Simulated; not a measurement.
BGaH₆OSSi. The species carries charge 0 and has multiplicity 1. The bonds changed during the relaxation, so this is another structure than the one it started from.

```xyz
11

O     0.088    1.834   -1.009
Si   -0.929    0.682   -0.442
S    -0.365   -1.419   -1.102
B    -0.303   -0.656    0.782
Ga    1.676   -0.300    1.287
H    -0.107    2.246   -1.853
H    -2.290    0.891   -1.005
H    -1.655   -1.797   -1.213
H    -1.039   -1.211    1.542
H     2.891   -0.583    0.317
H     2.033    0.313    2.697
```

What are the harmonic wavenumbers in cm⁻¹ at PBE0-D4/def2-TZVP (finite differences of forces, unscaled)? (An estimate is asked.)

The calculation gave: 55, 110, 157, 188, 233, 313, 336, 377, 452, 468, 536, 597, 625, 669, 722, 753, 770, 816, 863, 889, 968, 1919, 1929, 2202, 2624, 2657, 3906.

Is this a minimum?

Yes, all 27 modes are real.

Give the ideal-gas thermochemistry at 298.15 K and 1 bar (rigid rotor, harmonic oscillator; point group C1, symmetry number 1).

Zero-point energy 156.3 kJ/mol; H(298) − E = 182.1 kJ/mol; entropy 389.3 J/(mol·K), of which translation 172.4, rotation 121.1, vibration 95.9; G(298) − E = 66.0 kJ/mol. Modes under 100 cm⁻¹ are hindered rotations or soft bends, so the harmonic entropy is rough.

And at 400, 500, 600, 800 and 1000 K?


```
T (K)  H − E (kJ/mol)  S (J/mol/K)  G − E (kJ/mol)
  400           197.5        433.7            24.0
  500           214.6        471.6           -21.3
  600           232.9        505.1           -70.1
  800           272.6        562.0          -177.0
 1000           315.0        609.3          -294.3
```

Wall-clock times of runs on this molecule (11 atoms): PBE0-D4/def2-TZVP vibrational analysis, 2.3 min; PBE0-D4/def2-TZVP relaxation, 2.8 min. They ran on 4 threads of Intel Xeon 6975P-C. The hosts were shared, and the program was a development build.
